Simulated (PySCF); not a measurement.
H2BO2, charge +1, singlet, geometry from GFN2-xTB (a state made from the parent by changing its charge); B3LYP5/6-31G** run with PySCF.

PySCF was given this input:
```python
from pyscf import gto, scf, dft

mol = gto.M(
    atom='''
O     1.148750    0.114393   -0.405062
B     0.000000    0.000000   -0.000000
O    -1.148750   -0.114393    0.405062
H     2.047543    0.127247   -0.729182
H    -2.047543   -0.127247    0.729182
''',
    basis='6-31g**',
    charge=1,
    spin=0,
    verbose=4,
)

mf = dft.RKS(mol)
mf.xc = 'b3lyp5'
mf.kernel()
```

What the program printed (banner, timings and long lists left out):

```
PySCF version 2.14.0

[INPUT] verbose = 4
[INPUT] num. atoms = 5
[INPUT] num. electrons = 22
[INPUT] charge = 1
[INPUT] spin (= nelec alpha-beta = 2S) = 0
[INPUT] symmetry False subgroup None
[INPUT] Mole.unit = angstrom
[INPUT] Symbol           X                Y                Z      unit          X                Y                Z       unit  Magmom
[INPUT]  1 O      1.148750000000   0.114393000000  -0.405062000000 AA    2.170822885594   0.216171440567  -0.765456243469 Bohr   0.0
[INPUT]  2 B      0.000000000000   0.000000000000   0.000000000000 AA    0.000000000000   0.000000000000   0.000000000000 Bohr   0.0
[INPUT]  3 O     -1.148750000000  -0.114393000000   0.405062000000 AA   -2.170822885594  -0.216171440567   0.765456243469 Bohr   0.0
[INPUT]  4 H      2.047543000000   0.127247000000  -0.729182000000 AA    3.869295498270   0.240461980173  -1.377954274963 Bohr   0.0
[INPUT]  5 H     -2.047543000000  -0.127247000000   0.729182000000 AA   -3.869295498270  -0.240461980173   1.377954274963 Bohr   0.0

nuclear repulsion = 62.3468758937575
number of shells = 24
number of NR pGTOs = 95
number of NR cGTOs = 52
basis = 6-31g**
ecp = {}

******** <class 'pyscf.dft.rks.RKS'> ********
method = RKS
initial guess = minao
damping factor = 0
level_shift factor = 0
DIIS = <class 'pyscf.scf.diis.CDIIS'>
diis_start_cycle = 1
diis_space = 8
diis_damp = 0
SCF conv_tol = 1e-09
SCF conv_tol_grad = None
SCF max_cycles = 50
direct_scf = True
direct_scf_tol = 1e-13
XC library pyscf.dft.libxc version 7.1.2
    S. Lehtola, C. Steigemann, M. J. T. Oliveira, and M. A. L. Marques,  SoftwareX 7, 1–5 (2018)
XC functionals = b3lyp5
    P. A. M. Dirac,  Math. Proc. Cambridge Philos. Soc. 26, 376 (1930)
    F. Bloch,  Z. Phys. 57, 545 (1929)
    A. D. Becke,  Phys. Rev. A 38, 3098 (1988)
    C. Lee, W. Yang, and R. G. Parr,  Phys. Rev. B 37, 785 (1988)
    B. Miehlich, A. Savin, H. Stoll, and H. Preuss,  Chem. Phys. Lett. 157, 200 (1989)
    S. H. Vosko, L. Wilk, and M. Nusair,  Can. J. Phys. 58, 1200 (1980)
radial grids:
    Treutler-Ahlrichs [JCP 102, 346 (1995); DOI:10.1063/1.469408] (M4) radial grids

becke partition: Becke, JCP 88, 2547 (1988); DOI:10.1063/1.454033
pruning grids: <function nwchem_prune>
grids dens level: 3
symmetrized grids: False
atomic radii adjust function: <function treutler_atomic_radii_adjust>
small_rho_cutoff = 0
Set gradient conv threshold to 3.16228e-05
Initial guess from minao.
tot grids = 61832
init E= -176.994669512463
  HOMO = -0.476345104551147  LUMO = -0.0405690668200211  gap/eV = 11.85807
cycle= 1 E= -176.089583447019  delta_E= 0.905  |g|= 0.777  |ddm|= 2.26
  HOMO = -0.51036108848555  LUMO = -0.179351500409113  gap/eV = 9.00723
cycle= 2 E= -175.96896945087  delta_E= 0.121  |g|= 1.12  |ddm|= 0.932
  HOMO = -0.631808092685947  LUMO = -0.206004041159094  gap/eV = 11.58672
cycle= 3 E= -176.19253087087  delta_E= -0.224  |g|= 0.0623  |ddm|= 0.58
  HOMO = -0.632624613284116  LUMO = -0.207552406036763  gap/eV = 11.56680
cycle= 4 E= -176.193377783965  delta_E= -0.000847  |g|= 0.0127  |ddm|= 0.045
  HOMO = -0.629950431193218  LUMO = -0.20567650253896  gap/eV = 11.54508
cycle= 5 E= -176.193416133738  delta_E= -3.83e-05  |g|= 0.000631  |ddm|= 0.00988
  HOMO = -0.630048969261467  LUMO = -0.205745697393165  gap/eV = 11.54588
cycle= 6 E= -176.193416206865  delta_E= -7.31e-08  |g|= 0.000153  |ddm|= 0.000512
  HOMO = -0.630052648262749  LUMO = -0.205741346261815  gap/eV = 11.54610
cycle= 7 E= -176.193416211414  delta_E= -4.55e-09  |g|= 1.6e-05  |ddm|= 9.23e-05
  HOMO = -0.63005341972886  LUMO = -0.205741157326843  gap/eV = 11.54612
cycle= 8 E= -176.19341621146  delta_E= -4.62e-11  |g|= 1.24e-06  |ddm|= 8.85e-06
  HOMO = -0.630053608582433  LUMO = -0.205741197094373  gap/eV = 11.54613
Extra cycle  E= -176.193416211461  delta_E= -1.08e-12  |g|= 9.17e-07  |ddm|= 1.01e-06
converged SCF energy = -176.193416211461
```
